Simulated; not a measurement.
Gas-phase electronic energies from the program, PBE0-D4/def2-TZVP geometries. CCSD(T)/CBS is the MP2 limit (def2-TZVPP, def2-QZVPP) plus CCSD(T) − MP2 in def2-TZVPP, frozen cores. This one scheme is used for every species. One conformer a species, not always the lowest.

Reaction (formal exchange of groups at the Si–N bond): `CN([SiH2]Cl)[SiH](O)F` + `BO` → `OB[SiH](O)F` + `CN[SiH2]Cl`

| species | CCSD/def2-TZVPP energy (Eh) |
| --- | --- |
| `CN([SiH2]Cl)[SiH](O)F` | -1309.81020 |
| `BO` | -101.74018 |
| `OB[SiH](O)F` | -566.37443 |
| `CN[SiH2]Cl` | -845.13574 |

(1) Work out ΔE.

Largest T1 diagnostic among the species: 0.014.

## Answers

(1) ΔE = (-566.37443) + (-845.13574) − (-1309.81020) − (-101.74018) = 0.04021 Eh = +105.6 kJ/mol. CCSD(T)/CBS gives +106.6 kJ/mol.

The D4 term adds +14.4 kJ/mol with B3LYP and +8.1 kJ/mol with PBE0; it sums over pairs of atoms, weighted by their polarisabilities, and B3LYP, whose exchange is more repulsive, gets the larger term. In def2-TZVPP, CCSD(T) changes the Hartree–Fock value by +4.9 kJ/mol (the triples alone add +1.8 kJ/mol) and MP2 changes it by +12.8 kJ/mol. From PBE to PBE0 (25 % exact exchange), in def2-TZVPP and without D4, ΔE moves by +7.9 kJ/mol.

B3LYP here is the variant with VWN-RPA as its local correlation; programs differ in this.

Wall times of runs on species here (5 to 14 atoms): PBE0-D4/def2-TZVPP single point (4 runs), 0.65 to 6.5 s each on 2 threads, plus one NVIDIA H100 GPU for one of the runs; PBE0-D4/def2-TZVP vibrational analysis (3 runs), 13 s to 2.6 min each on 2 threads. They ran on AMD EPYC 7R13 or Arm Neoverse V1 (where recorded). Some hosts and some GPUs were shared, so the times are rough. The program was a development build.
